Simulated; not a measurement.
Cu(NCMe)(OH) (C₂H₄CuNO), relaxed as a singlet with RKS r2SCAN-D4/def2-SVP, starting from the GFN2-xTB geometry. Force threshold 0.02 eV/Å.

Start:

```xyz
9

Cu    1.6707    1.2151   -0.3290
N     0.3696    0.1927   -0.0363
C    -0.5354   -0.4963    0.1628
C    -1.6555   -1.3472    0.4067
H    -1.3631   -2.1490    1.0848
H    -2.0034   -1.7802   -0.5316
H    -2.4643   -0.7725    0.8591
O     3.0569    2.1685   -0.5555
H     2.9245    2.9690   -1.0612
```

```tsv
step	energy (eV)	largest force component (eV/Å)	SCF passes
1	-50303.1026	1.432	30
2	-50303.2303	1.520	34
3	-50303.2884	0.345	35
4	-50303.2922	0.067	34
5	-50303.2932	0.048	35
6 (rejected)	-50303.2926	0.295	35
7	-50303.2937	0.029	35
8	-50303.2940	0.023	34
9	-50303.2940	0.027	35
10	-50303.2941	0.002	26
```

Force components are those of the run's own axes.

End:

Cartesian coordinates in Å:
```
Cu 1.753 1.248 -0.326
N 0.357 0.176 -0.021
C -0.561 -0.518 0.173
C -1.698 -1.379 0.414
H -1.417 -2.195 1.098
H -2.056 -1.819 -0.530
H -2.522 -0.808 0.870
O 3.179 2.252 -0.583
H 2.966 3.042 -1.096
```

By distances, no bond broke or formed. The bond that changes most is Cu1–N2, from 1.68 to 1.79 Å (atoms count from 1).

No frequencies were taken in this run, so the end may be a saddle point.

It took 13 s on 4 threads of Intel Xeon 6975P-C on a shared host.
